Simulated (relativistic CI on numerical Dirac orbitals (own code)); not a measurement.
**Energy levels of Mc⁵⁷⁺**

Calculated at this level of theory: Dirac-Coulomb-Breit CI, separate exchange-only KLI orbitals for each configuration, a model potential for QED, unscaled Slater integrals (own radial code, finite nucleus).

Configurations in the expansion (outside the closed core [Ar] 3d10): 4s2 4p6 4d10 4f12, 4s2 4p6 4d9 4f13, 4s2 4p6 4d10 4f11 5s, 4s2 4p6 4d8 4f14, 4s2 4p6 4d10 4f10 5s2, 4s2 4p5 4d10 4f13, 4s2 4p6 4d10 4f11 5p, 4s2 4p6 4d10 4f10 5s 5p, 4s2 4p6 4d9 4f12 5s, 4s2 4p6 4d9 4f11 5s2, 4s2 4p6 4d10 4f11 5d, 4s2 4p4 4d10 4f14, 4s2 4p6 4d8 4f13 5s, 4s2 4p6 4d10 4f10 5s 5d, 4s2 4p6 4d10 4f10 5p2, 4s 4p6 4d10 4f13, 4s2 4p6 4d9 4f12 5p, 4s2 4p6 4d10 4f11 5f, 4s2 4p5 4d9 4f14, 4s2 4p6 4d10 4f11 6s, 4s2 4p6 4d10 4f11 5g, 4s2 4p6 4d8 4f13 5d, 4s2 4p5 4d10 4f11 5s2, 4s2 4p5 4d10 4f12 5s, 4p6 4d10 4f14, 4s2 4p6 4d10 4f11 6d, 4s 4p6 4d9 4f14, 4s2 4p6 4d10 4f11 7s, 4s2 4p4 4d10 4f13 5s, 4s2 4p4 4d10 4f13 5p, 4s 4p5 4d10 4f14, 4p6 4d10 4f13 5s. Levels of other configurations are missing.

The lowest level is 4s2 4p6 4d10 4f12 3H_6, with 92 % of that term; Hund's rules for 4s2 4p6 4d10 4f12 give 3H with J = 6, in agreement.

```csv
No.,Configuration,Term,J,E (eV),%,Landé g,Lifetime (s),jj configuration (%)
1,4s2 4p6 4d10 4f12,3H,6,0.000,92,1.142,,4f7/2^6 (99)
2,4s2 4p6 4d10 4f12,3F,4,2.134,60,1.133,1.33e+04,4f7/2^6 (100)
3,4s2 4p6 4d10 4f12,1D,2,10.911,53,1.087,4.21e+00,4f7/2^6 (99)
4,4s2 4p6 4d10 4f12,3P,0,25.225,54,,1.22e-01,4f7/2^6 (99)
5,4s2 4p6 4d10 4f12,3H,5,43.458,100,1.023,9.33e-07,4f5/2^5 4f7/2^7 (100)
6,4s2 4p6 4d10 4f12,1G,4,46.328,39,1.032,2.23e-06,4f5/2^5 4f7/2^7 (100)
7,4s2 4p6 4d10 4f12,3F,3,47.147,100,1.073,1.18e-06,4f5/2^5 4f7/2^7 (100)
8,4s2 4p6 4d10 4f12,3P,2,54.835,57,1.149,1.63e-06,4f5/2^5 4f7/2^7 (98)
9,4s2 4p6 4d10 4f12,1I,6,56.257,92,1.003,4.43e-06,4f5/2^5 4f7/2^7 (99)
10,4s2 4p6 4d10 4f12,3P,1,60.066,100,1.491,1.57e-06,4f5/2^5 4f7/2^7 (100)
11,4s2 4p6 4d10 4f12,3H,4,89.475,72,0.853,6.77e-07,4f5/2^4 4f7/2^8 (100)
12,4s2 4p6 4d10 4f12,3F,2,96.799,45,0.899,6.50e-07,4f5/2^4 4f7/2^8 (99)
13,4s2 4p6 4d10 4f12,1S,0,114.637,54,,4.76e-07,4f5/2^4 4f7/2^8 (99)
14,4s2 4p6 4d10 4f11 5s,5I°,8,475.981,74,1.205,,4f7/2^5 5s (98)
15,4s2 4p6 4d10 4f11 5s,3I°,7,479.105,54,1.097,4.64e-08,4f7/2^5 5s (98)
16,4s2 4p6 4d10 4f11 5s,3G°,5,482.775,47,1.228,6.06e-08,4f7/2^5 5s (99)
17,4s2 4p6 4d10 4f11 5s,3F°,4,484.570,25,1.045,2.48e-08,4f7/2^5 5s (99)
18,4s2 4p6 4d10 4f11 5s,3H°,6,485.437,49,1.209,2.11e-08,4f7/2^5 5s (98)
19,4s2 4p6 4d10 4f11 5s,3P°,2,487.404,40,1.382,1.05e-08,4f7/2^5 5s (99)
20,4s2 4p6 4d10 4f11 5s,3G°,5,487.541,29,1.059,1.46e-08,4f7/2^5 5s (98)
21,4s2 4p6 4d10 4f11 5s,3D°,1,488.220,41,0.918,4.02e-09,4f7/2^5 5s (100)
22,4s2 4p6 4d10 4f11 5s,3D°,3,495.472,61,1.293,1.57e-08,4f7/2^5 5s (98)
23,4s2 4p6 4d10 4f11 5s,3D°,2,496.625,35,1.009,2.46e-08,4f7/2^5 5s (98)
24,4s2 4p6 4d10 4f11 5s,3F°,4,499.919,52,1.255,1.97e-07,4f7/2^5 5s (97)
25,4s2 4p6 4d10 4f11 5s,1F°,3,501.409,28,1.032,1.17e-08,4f7/2^5 5s (97)
26,4s2 4p6 4d10 4f11 5s,5I°,7,519.754,72,1.147,3.51e-07,4f5/2^5 4f7/2^6 5s (99)
27,4s2 4p6 4d10 4f11 5s,5I°,6,521.046,49,1.027,3.27e-07,4f5/2^5 4f7/2^6 5s (99)
28,4s2 4p6 4d10 4f11 5s,5F°,5,525.971,38,1.146,7.84e-08,4f5/2^5 4f7/2^6 5s (99)
29,4s2 4p6 4d10 4f11 5s,3H°,4,526.262,32,1.003,5.00e-08,4f5/2^5 4f7/2^6 5s (99)
30,4s2 4p6 4d10 4f11 5s,3H°,6,527.311,39,1.182,2.26e-07,4f5/2^5 4f7/2^6 5s (99)
```

Energies count from the lowest computed level; ° marks odd parity; lifetimes are radiative, by E1, M1, E2, M2 decay to levels of this space only; some are left blank where a channel outside the calculation adds to the decay or the decay crosses a small, uncertain gap. Filled j subshells are mostly left out of the jj labels.

The mean weight of the leading LS term, summed over parents, in these 30 levels is 56 %, and that of the leading jj configuration (from the same eigenvectors) 99 %, so jj coupling describes them better and the LS labels are nominal.

At this charge energies of transitions that change n are usually good to better than 1 %, and those within a shell (Δn = 0) to a few per cent.

LS names give the leading component of a level, which can be under half, so a name can repeat, a term be missing and a line seem to break the LS rules.

Timing: the calculation behind this took 14 s on one thread (processor not recorded).
